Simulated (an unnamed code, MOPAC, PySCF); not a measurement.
System: C₆H₇N, net charge 0, singlet state. SMILES: Cc1cccnc1
Geometry from a B3LYP-D3(BJ)/def2-TZVP (unnamed code) optimisation:
```
C
C 1 1.3935
H 2 1.0840 1 120.06
C 2 1.3858 3 120.39 1 -180.00
H 4 1.0821 2 121.08 3 0.00
C 4 1.3905 5 120.31 2 -180.00
N 6 1.3310 4 122.96 5 180.00
C 7 1.3325 6 117.63 4 0.00
H 6 1.0848 7 116.45 8 180.00
H 8 1.0862 7 116.03 6 180.00
C 1 1.5021 2 121.83 3 0.00
H 11 1.0900 1 111.14 2 180.00
H 11 1.0924 12 107.91 1 -122.17
H 11 1.0924 12 107.91 13 -115.66
```
Charge 0, spin multiplicity 1.

Property: enthalpy of formation at 298 K, in kcal/mol. Terms: non-relativistic; dispersion terms only where a functional's name holds one; UHF or UKS for open shells; spin-orbit terms left out; PM7 with its own dispersion and hydrogen-bond terms; 6-311+G** with 5d; six Cartesian d functions in 6-31G* and its kin unless marked 5d. Ab initio and DFT rows: single points at B3LYP-D3(BJ) geometries (unnamed code), with unscaled harmonic terms from B3LYP/6-31G* (unnamed code) at its own minima, enthalpies of formation by atomisation with measured atoms. Semi-empirical rows: MOPAC heats of formation at their own minima for 298 K. The Hartree-Fock reference of Cc1cccnc1 is unstable towards a lower, spin-broken solution.

Measured values: CRC Handbook, as tabulated in the package chemicals; they hold spin-orbit and core effects, anharmonicity. 

Value to compare with, the measured value: 25.4 kcal/mol.

```tsv
level	program	enthalpy of formation at 298 K (kcal/mol)	error
PM7	MOPAC	22.1	-3.3
MNDO	MOPAC	20.4	-5.0
HF/3-21G	unnamed code	515.5	490.1
PBE/6-31G*	unnamed code	-29.6	-55.0
PBE/6-311+G**	unnamed code	-15.1	-40.5
BP86/6-31G* (5d)	PySCF	-30.9	-56.3
B3LYP/STO-3G	unnamed code	-167.4	-192.8
B3LYP/6-31G*	unnamed code	31.2	5.8
B3LYP/6-311+G**	unnamed code	43.3	17.9
PBE0/6-31G*	unnamed code	6.4	-19.0
r2SCAN-D4/def2-TZVPD	unnamed code + dftd4	17.9	-7.5
B3LYP-D3(BJ)/def2-TZVPD	unnamed code + dftd3	19.2	-6.2
PBE0/def2-TZVPD	unnamed code	8.3	-17.1
```

Among the 10 habitual levels, HF/3-21G lies farthest from the measured value (490.1 kcal/mol); 3 of 10 lie above it, and their mean absolute error is 88.6 kcal/mol, the median 29.8. One case shows no general order.

The levels are drawn from those run, B3LYP/6-31G* more often than the rest, none by its result; left out are runs that failed, that the program found above a lower state of the same kind, or whose <S^2> lies over 0.5 above the pure value.
